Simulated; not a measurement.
Db IV, 102 electrons, occupied as [Rn] 5f14 6d2 (the NIST ground configuration).

Method: Dirac Kohn-Sham, PBE, spin-unpolarised, spherical densities, finite nucleus; open shells fill j = l - 1/2 first; Fermi nuclear charge, rms radius 5.96 fm (estimated from 0.836 A^(1/3) + 0.57 fm); computed with a radial shooting solver on a logarithmic mesh with Libxc functionals.

Energy parts (hartree):
part                        energy
total                  -39717.4919
kinetic                 53120.3343
electron-nucleus      -106597.8982
Hartree                 14376.5291
exchange-correlation     -616.4571

Orbitals (lengths in bohr, moments of r in powers of bohr; <r^-3> diverges for s and p1/2; r(max) is where P^2 peaks; r(90%) holds 90 % of the orbital's charge):
| orbital | occ. | eigenvalue (hartree) | r(max) | r(90%) | <r^-3> | <1/r> | small-component weight |
|---|---|---|---|---|---|---|---|
| 1s1/2 | 2 | -5920.383 | 0.006218 | 0.0208 | - | 159.1 | 1.75e-01 |
| 2s1/2 | 2 | -1167.240 | 0.03911 | 0.0729 | - | 41.68 | 4.24e-02 |
| 2p1/2 | 2 | -1133.413 | 0.02654 | 0.0621 | - | 41.91 | 4.28e-02 |
| 2p3/2 | 4 | -855.1660 | 0.03734 | 0.0784 | 57770 | 26.61 | 3.38e-02 |
| 3s1/2 | 2 | -307.3698 | 0.1116 | 0.177 | - | 14.85 | 1.48e-02 |
| 3p1/2 | 2 | -291.2533 | 0.1021 | 0.169 | - | 14.82 | 1.49e-02 |
| 3p3/2 | 4 | -224.9810 | 0.1232 | 0.199 | 15220 | 10.75 | 1.22e-02 |
| 3d3/2 | 4 | -199.7129 | 0.09369 | 0.177 | 2743 | 10.65 | 1.21e-02 |
| 3d5/2 | 6 | -187.5152 | 0.09903 | 0.185 | 1929 | 9.961 | 1.15e-02 |
| 4s1/2 | 2 | -84.95764 | 0.2470 | 0.368 | - | 6.357 | 5.65e-03 |
| 4p1/2 | 2 | -77.27698 | 0.2417 | 0.367 | - | 6.262 | 5.57e-03 |
| 4p3/2 | 4 | -58.89812 | 0.2809 | 0.423 | 4316 | 4.873 | 4.54e-03 |
| 4d3/2 | 4 | -46.85788 | 0.2671 | 0.423 | 751.3 | 4.703 | 4.32e-03 |
| 4d5/2 | 6 | -43.70086 | 0.2777 | 0.438 | 511.0 | 4.459 | 4.09e-03 |
| 4f5/2 | 6 | -27.84457 | 0.2295 | 0.425 | 135.6 | 4.233 | 3.74e-03 |
| 4f7/2 | 8 | -26.94304 | 0.2340 | 0.433 | 124.3 | 4.142 | 3.65e-03 |
| 5s1/2 | 2 | -21.08187 | 0.4977 | 0.727 | - | 2.910 | 2.04e-03 |
| 5p1/2 | 2 | -17.79499 | 0.5051 | 0.750 | - | 2.802 | 1.93e-03 |
| 5p3/2 | 4 | -12.82938 | 0.5815 | 0.868 | 1157 | 2.263 | 1.53e-03 |
| 5d3/2 | 4 | -8.03109 | 0.6089 | 0.955 | 176.4 | 2.048 | 1.29e-03 |
| 5d5/2 | 6 | -7.30750 | 0.6319 | 0.995 | 117.3 | 1.948 | 1.21e-03 |
| 5f5/2 | 6 | -1.89260 | 0.7157 | 1.38 | 19.34 | 1.487 | 7.48e-04 |
| 5f7/2 | 8 | -1.76980 | 0.7308 | 1.42 | 17.23 | 1.444 | 7.12e-04 |
| 6s1/2 | 2 | -4.03111 | 1.025 | 1.58 | - | 1.229 | 5.22e-04 |
| 6p1/2 | 2 | -2.98483 | 1.096 | 1.74 | - | 1.109 | 4.34e-04 |
| 6p3/2 | 4 | -2.14287 | 1.307 | 2.11 | 181.7 | 0.8806 | 2.95e-04 |
| 6d3/2 | 2 | -1.02877 | 1.678 | 3.01 | 15.10 | 0.6285 | 1.48e-04 |
| 6d5/2 | 0 | -0.96879 | 1.770 | 3.17 | 9.586 | 0.5930 | 1.32e-04 |

The highest occupied level is 6d3/2 at -27.994 eV. The density falls to 0.001 e/bohr^3 at r = 3.56 bohr. The electron density at the nucleus is 1.878e+07 e/bohr^3. Summed over all electrons, <r^2> = 49.98 bohr^2, which gives a Langevin (diamagnetic) susceptibility term of -39.6 x 10^-6 cm^3/mol. For comparison, the ionisation energy in NIST's Atomic Spectra Database is 33 eV (theoretical). In exact Kohn-Sham theory the highest level is minus the ionisation energy, but local and semilocal functionals leave it too shallow, through self-interaction and a potential that decays too fast; potentials with the right tail come closer.

Beside tabulated values, note that spin-unpolarised runs miss the spin-polarisation part of the exchange energy of open shells.

Cost: the run behind this needed 0.28 s (wall time) on one thread (processor not recorded).
